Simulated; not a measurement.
Reactions of F$_{3}$GeHS (`[F][Ge]([F])([F])[SH]`).

Calculated with an electronic-structure code (gas phase, PBE0-D4/def2-TZVP geometries, no zero-point term in ΔE). CCSD(T)/CBS adds triple-zeta CCSD(T) − MP2 to the extrapolated MP2 energy (def2 sets, frozen cores). This one scheme is used for every species. Functionals use def2-TZVPP. def2 core potentials past Kr. For Ga, Ge, I, Se outer-core shells are correlated without core-valence functions, which leaves a few kJ/mol of doubt a bond. Scalar relativity is left out up to krypton. Each species was taken in one conformer, which may not be the lowest.

```csv
reaction,ωB97X-V (kJ/mol),PBE-D4 (kJ/mol),r2SCAN-D4 (kJ/mol),ωB97M-V (kJ/mol),CCSD(T)/CBS(def2) (kJ/mol)
`[F][Ge]([F])([F])[SH]` + `C#CC(C)(C)C` → `C#[C][Ge]([F])([F])[F]` + `CC(C)(C)S`,62,67,65,61,55
`[F][Ge]([F])([F])[SH]` + `FC(F)(F)C1=CC(C(F)(F)F)=[O+][Al-]([F])([Cl])[O]1` → `[F][Ge]([F])([SH])[Cl]` + `FC(F)(F)C1=CC(C(F)(F)F)=[O+][Al-]([F])([F])[O]1`,-28,-33,-30,-31,-33
`[F][Ge]([F])([F])[SH]` + HI → `[F][Ge]([F])([F])[I]` + H₂S,-23,-24,-24,-23,-25
`[F][Ge]([F])([F])[SH]` + `C=C([SiH3])[SeH]` → `[F][Ge]([F])([F])[SeH]` + `C=C([SiH3])S`,-7,-10,-9,-7,-5
`[F][Ge]([F])([F])[SH]` + `C[C](C)(C)[Ga]([F])[Cl]` → `C[C](C)(C)[Ge]([F])([F])[F]` + `[F][Ga]([SH])[Cl]`,-64,-56,-61,-62,-63
`[F][Ge]([F])([F])[SH]` + `N[SiH](S)Cl` → `[F][Ge]([F])([SH])[SH]` + `N[SiH](F)Cl`,-73,-71,-75,-76,-78
`[F][Ge]([F])([F])[SH]` + `CC1CCCC1` → `[CH3][Ge]([F])([F])[F]` + `SC1CCCC1`,35,36,38,35,32
`[F][Ge]([F])([F])[SH]` + `C=CC[SiH2]F` → `C=[CH][Ge]([F])([F])[F]` + `F[SiH2]CS`,63,68,69,63,60
`[F][Ge]([F])([F])[SH]` + `F[CH]1[O][GeH2]1` → `[F][GeH]([F])[F]` + `F[C]1(S)[O][GeH2]1`,81,78,82,81,81
`[F][Ge]([F])([F])[SH]` + `C=C[SiH2]I` → `[F][Ge]([F])([F])[I]` + `C=C[SiH2]S`,4,1,2,4,6
```

Largest T1 diagnostic: 0.015, for `F[CH]1[O][GeH2]1`.

Wall times of runs on species here (2 to 18 atoms): PBE-D4/def2-TZVPP single point (30 runs), 0.2 to 13 s each on 2 to 11 threads, plus one NVIDIA H100 GPU for 7 of the runs; PBE0-D4/def2-TZVP vibrational analysis (24 runs), 2.9 s to 5.1 min each on 2 to 4 threads, plus one NVIDIA H100 GPU for 4 of the runs. They ran on various AMD EPYC, Arm Neoverse and Intel Xeon processors (where recorded). Some hosts and some GPUs were shared, and the program was a development build.
